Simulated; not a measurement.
Md II, configuration [Rn] 5f13 7s1.

Method: scalar-relativistic Kohn-Sham, LDA (Slater exchange, VWN5 correlation), spin-unpolarised, spherical densities, finite nucleus; Fermi nuclear charge, rms radius 5.89 fm (estimated from 0.836 A^(1/3) + 0.57 fm); computed with a radial shooting solver on a logarithmic mesh with Libxc functionals.

Energy parts (Ry):
| part | energy |
|---|---|
| total | -71182.4044 |
| kinetic | 87424.4288 |
| electron-nucleus | -183634.3034 |
| Hartree | 26115.4243 |
| exchange-correlation | -1087.9542 |

Orbitals (lengths in bohr, moments of r in powers of bohr; <r^-3> diverges for s and p1/2; r(90%) holds 90 % of the orbital's charge):
[
 {"orbital": "1s", "occ.": "2", "eigenvalue (Ry)": "-10739.02", "<1/r>": "146.6", "<r>": "0.01181", "r(90%)": "0.0221", "<r^-3>": "-"},
 {"orbital": "2s", "occ.": "2", "eigenvalue (Ry)": "-2084.219", "<1/r>": "34.63", "<r>": "0.04953", "r(90%)": "0.0778", "<r^-3>": "-"},
 {"orbital": "2p", "occ.": "6", "eigenvalue (Ry)": "-1668.375", "<1/r>": "27.26", "<r>": "0.04752", "r(90%)": "0.0779", "<r^-3>": "71400"},
 {"orbital": "3s", "occ.": "2", "eigenvalue (Ry)": "-541.6687", "<1/r>": "12.63", "<r>": "0.1282", "r(90%)": "0.189", "<r^-3>": "-"},
 {"orbital": "3p", "occ.": "6", "eigenvalue (Ry)": "-428.6386", "<1/r>": "10.60", "<r>": "0.1346", "r(90%)": "0.202", "<r^-3>": "17970"},
 {"orbital": "3d", "occ.": "10", "eigenvalue (Ry)": "-344.2227", "<1/r>": "9.712", "<r>": "0.1231", "r(90%)": "0.190", "<r^-3>": "1817"},
 {"orbital": "4s", "occ.": "2", "eigenvalue (Ry)": "-145.3522", "<1/r>": "5.541", "<r>": "0.2750", "r(90%)": "0.393", "<r^-3>": "-"},
 {"orbital": "4p", "occ.": "6", "eigenvalue (Ry)": "-108.5719", "<1/r>": "4.737", "<r>": "0.3005", "r(90%)": "0.433", "<r^-3>": "4964"},
 {"orbital": "4d", "occ.": "10", "eigenvalue (Ry)": "-76.42889", "<1/r>": "4.271", "<r>": "0.3104", "r(90%)": "0.457", "<r^-3>": "465.4"},
 {"orbital": "4f", "occ.": "14", "eigenvalue (Ry)": "-44.10435", "<1/r>": "3.932", "<r>": "0.2996", "r(90%)": "0.459", "<r^-3>": "107.7"},
 {"orbital": "5s", "occ.": "2", "eigenvalue (Ry)": "-33.87316", "<1/r>": "2.577", "<r>": "0.5557", "r(90%)": "0.783", "<r^-3>": "-"},
 {"orbital": "5p", "occ.": "6", "eigenvalue (Ry)": "-21.99177", "<1/r>": "2.180", "<r>": "0.6318", "r(90%)": "0.897", "<r^-3>": "1301"},
 {"orbital": "5d", "occ.": "10", "eigenvalue (Ry)": "-10.91952", "<1/r>": "1.831", "<r>": "0.7293", "r(90%)": "1.06", "<r^-3>": "102.5"},
 {"orbital": "6s", "occ.": "2", "eigenvalue (Ry)": "-5.07512", "<1/r>": "1.083", "<r>": "1.228", "r(90%)": "1.75", "<r^-3>": "-"},
 {"orbital": "6p", "occ.": "6", "eigenvalue (Ry)": "-2.39277", "<1/r>": "0.8169", "<r>": "1.583", "r(90%)": "2.31", "<r^-3>": "186.2"},
 {"orbital": "5f", "occ.": "13", "eigenvalue (Ry)": "-0.92580", "<1/r>": "1.246", "<r>": "1.085", "r(90%)": "1.76", "<r^-3>": "12.26"},
 {"orbital": "7s", "occ.": "1", "eigenvalue (Ry)": "-0.73292", "<1/r>": "0.3645", "<r>": "3.413", "r(90%)": "4.96", "<r^-3>": "-"},
 {"orbital": "6d", "occ.": "0", "eigenvalue (Ry)": "-0.47208", "<1/r>": "0.4282", "<r>": "2.999", "r(90%)": "4.77", "<r^-3>": "4.221"},
 {"orbital": "7p", "occ.": "0", "eigenvalue (Ry)": "-0.38757", "<1/r>": "0.2564", "<r>": "4.807", "r(90%)": "6.99", "<r^-3>": "15.40"},
 {"orbital": "6f", "occ.": "0", "eigenvalue (Ry)": "-0.07391", "<1/r>": "0.09164", "<r>": "13.07", "r(90%)": "20.2", "<r^-3>": "0.01192"}
]

The highest occupied level is 7s at -9.972 eV. Summed over all electrons, <r^2> = 65.72 bohr^2, which gives a Langevin (diamagnetic) susceptibility term of -52 x 10^-6 cm^3/mol.

The run behind this took 0.21 s of wall time on one thread (processor not recorded).
